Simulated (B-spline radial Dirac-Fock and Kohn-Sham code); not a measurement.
Core-level shifts of einsteinium with charge state

These are calculated numbers from a radial finite-basis atomic code; the model is Dirac-Fock ΔSCF + Breit + QED. Each ion is free and in its tabulated ground configuration. The model has no electron correlation.

Reference: Es²²⁺, [Xe] 4f14 5d9, with L1 27329.1 eV, L2 26401.0 eV, M1 7525.0 eV, M3 5805.1 eV, N1 2414.2 eV, Kα1 (K-L3) 118009.6 eV, Kβ1 (K-M3) 133124.4 eV, Lℓ (L3-M1) 13394.8 eV. Shifts from it, in eV (a dash: the subshell is empty, belongs to an open shell averaged over j, or its hole state is left out as unreliable):

```
  ion  configuration      L1      L2      M1      M3      N1    Kα1    Kβ1     Lℓ
Es²³⁺  [Xe] 4f14 5d8   +42.2   +42.3   +40.8   +40.6   +38.9  +0.09  +1.65  +1.40
Es²⁴⁺  [Xe] 4f14 5d7   +85.2   +85.5   +82.3   +82.0   +78.4  +0.20  +3.41  +2.87
Es²⁵⁺  [Xe] 4f14 5d6  +129.0  +129.4  +124.5  +124.0  +118.5  +0.32  +5.27  +4.43
Es²⁶⁺  [Xe] 4f14 5d5  +173.6  +174.1  +167.4  +166.7  +159.2  +0.46  +7.24  +6.06
Es²⁷⁺  [Xe] 4f14 5d4  +218.9  +219.5  +211.0  +210.1  +200.4  +0.61  +9.32  +7.78
Es²⁸⁺  [Xe] 4f14 5d3       ?       ?       ?       ?       ?      ?      ?      ?
```

Q: Give the missing shifts for Es²⁸⁺.

A: L1 +265.0, L2 +265.7, M1 +255.2, M3 +254.1, N1 +242.2, Kα1 +0.79, Kβ1 +11.51, Lℓ +9.59 (eV).

Over this range L1 (2s) moves by +265.0 eV and Kα1 by +0.8 eV: a line is a difference of two levels that shift in the same direction.
